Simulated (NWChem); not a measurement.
```csv
,SMILES,formula,geometry optimised at
A,[NH2][Hf]([NH2])([F])[F],HfN2H4F2,PBE0/def2-SVP
B,ClB(C#C)Cl,C2HBCl2,PBE0/def2-SVP
C,[I][Al]([I])[I],AlI3,PBE0/def2-SVP
D,C=[CH][Al]([NH2])[NH2],C2H7AlN2,PBE0/def2-SVP
```

Question: Rank by dipole moment, lowest first, as NWChem gives it at B3LYP/def2-SVP; def2 core potentials past Kr. Flexible species stand in one conformer each, which need not be the lowest.

Answer: C (0.00 D), D (0.91 D), B (1.50 D), A (2.73 D)
